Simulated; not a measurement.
`N[SiH](Br)CF` + CH₃OH → `N[SiH](Br)CO` + `CF`  (formal exchange of groups at the Si–C bond)

Isolated molecules relaxed with PBE0-D4/def2-TZVP; ΔE leaves out vibrations. CBS: MP2 limit from def2 TZ/QZ plus the TZ coupled-cluster correction, frozen cores. This one scheme is used for every species. DFT in def2-TZVPP. B3LYP here is the variant with VWN-RPA as its local correlation; programs differ in this. For Br outer-core shells are correlated without core-valence functions, which leaves a few kJ/mol of doubt a bond. Scalar relativity is left out up to krypton. Each species was taken in one conformer, which may not be the lowest.

```
             level  ΔE (eV)
          B3LYP-D4    -0.12
           ωB97X-V    -0.11
            r2SCAN    -0.12
              PBE0    -0.12
     HF/def2-TZVPP    -0.07
   CCSD/def2-TZVPP    -0.12
    MP2/def2-QZVPP    -0.15
SCS-MP2/def2-QZVPP    -0.12
```

Q: What does CCSD(T)/CBS give? (Estimate.)

A: Computed: -0.13 eV. The listed levels differ from it by 0.01, 0.02, 0.01, 0.01, 0.06, 0.01, -0.02, 0.01 eV.

Largest T1 diagnostic among the species: 0.009.

The D4 term adds −0.03 eV with B3LYP and −0.02 eV with PBE0; it sums over pairs of atoms, weighted by their polarisabilities, and B3LYP, whose exchange is more repulsive, gets the larger term. In def2-TZVPP, CCSD(T) changes the Hartree–Fock value by −0.06 eV (the triples alone add −0.01 eV) and MP2 changes it by −0.08 eV.

CCSD(T)/CBS has its own doubt, a few kJ/mol and more with outer-core shells, so smaller differences from it don't rank the levels.

Wall-clock times of runs on species here (5 to 11 atoms): PBE0-D4/def2-TZVPP single point (4 runs), 0.55 to 6.5 s each on 2 to 4 threads; CCSD(T)/def2-QZVPP single point (2 runs), 16 to 87 s each on 2 threads. They ran on AMD EPYC 7R13 or Arm Neoverse V2 (where recorded). Some hosts were shared with other jobs. The program was a development build.
